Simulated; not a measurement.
Relaxation of CH4OSSi (8 atoms, charge 0, multiplicity 1), to a largest force component of 0.02 eV/Å in at most 40 steps.

These are results of RKS r2SCANh-D4/6-31G, not measurements.

```xyz
8
Properties=species:S:1:pos:R:3:forces:R:3
Si -0.031 0.073 -1.524 -0.02 0.02 0.07
H -1.018 0.301 -2.575 -0.49 0.11 -0.53
H 0.106 -1.357 -1.270 0.07 -0.72 0.11
H -0.474 0.741 -0.297 -0.20 0.30 0.55
H 1.257 0.630 -1.930 0.64 0.27 -0.21
O 0.149 -1.325 2.078 0.23 -2.86 -1.12
C 0.064 -0.248 2.485 0.03 -0.41 -0.11
S -0.052 1.184 3.034 -0.26 3.28 1.25
```

Task: Where does it end, and by what steps?

Result: The forces met the threshold. Limits of this set-up: no polarisation functions. After 18 steps the energy has fallen by 0.227 eV; O6 moved furthest, 0.83 Å.

| step | energy less start (eV) | largest force component (eV/Å) | accepted |
| --- | --- | --- | --- |
| 0 | 0.0000 | 3.281 | yes |
| 1 | -0.1769 | 1.389 | yes |
| 2 | -0.1910 | 1.305 | yes |
| 3 | -0.2010 | 0.737 | yes |
| 4 | -0.2068 | 0.230 | yes |
| 5 | -0.2085 | 0.101 | yes |
| 6 | -0.2084 | 0.494 | no |
| 7 | -0.2100 | 0.102 | yes |
| 8 | -0.2124 | 0.217 | yes |
| 9 | -0.2124 | 0.481 | no |
| 10 | -0.2150 | 0.178 | yes |
| 11 | -0.2176 | 0.129 | yes |
| 12 | -0.2204 | 0.187 | yes |
| 13 | -0.2189 | 0.458 | no |
| 14 | -0.2232 | 0.128 | yes |
| 15 | -0.2252 | 0.115 | yes |
| 16 | -0.2261 | 0.094 | yes |
| 17 | -0.2264 | 0.057 | yes |
| 18 | -0.2266 | 0.018 | yes |

```xyz
8
Properties=species:S:1:pos:R:3
Si -0.155 -0.014 -1.491
H -0.646 0.522 -2.801
H -0.416 -1.486 -1.419
H -0.882 0.677 -0.375
H 1.314 0.249 -1.362
O 0.782 -0.923 1.712
C 0.319 -0.084 2.402
S -0.314 1.059 3.335
```

Whether the end is a true minimum wasn't checked by a vibrational analysis.

Time of the run: 2.2 min on 1 thread of Arm Neoverse N1, with other jobs on the host, peak memory 0.17 GiB.
